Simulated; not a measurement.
```yaml
crystal:
  periodic: [false, false, false]
  atoms:
    - {symbol: Si, position_ang: [-2.148094, -0.347148, -1.507976]}
    - {symbol: Si, position_ang: [-0.044930, 1.035259, -2.336755]}
    - {symbol: Si, position_ang: [-1.954547, -1.372300, 0.916235]}
    - {symbol: Si, position_ang: [2.484133, 0.414690, 1.759763]}
    - {symbol: C, position_ang: [0.711733, 0.142984, 1.371081]}
    - {symbol: C, position_ang: [0.700573, 0.125346, -0.961485]}
    - {symbol: C, position_ang: [-0.645382, -0.121517, 0.995505]}
    - {symbol: C, position_ang: [-0.624586, -0.107071, -0.444816]}
    - {symbol: C, position_ang: [1.521099, 0.229756, 0.208438]}
basis:
  gaussian: {orbitals: def2-TZVPD, initial_orbitals: start.molden}
total_charge: -1
magnetization: {spin_polarized: true, initial_magnetization: 1}
hamiltonian: {xc: hse06, dispersion: d4}
scf: {omitted_lower_state_checks: [starts]}
output: {orbitals: {seedname: orbitals}}
```

The file start.molden holds the orbitals of an earlier run on this structure, at another level or in another basis.

```sh
$ dft run in.yaml --threads 4 --pin off --events-out ev --progress --plain --max-ram 4787MiB
```

Problem. Does this run fit into the memory that it is given?

Solution. No. It has 357 basis functions, and the program plans for 4.82 GiB where 4.67 GiB are given.

Timing: the run behind this (9 atoms in its input) lasted 6 s of wall time on 4 threads of Intel Xeon Platinum 8488C. The host was shared, and the program was a development build.
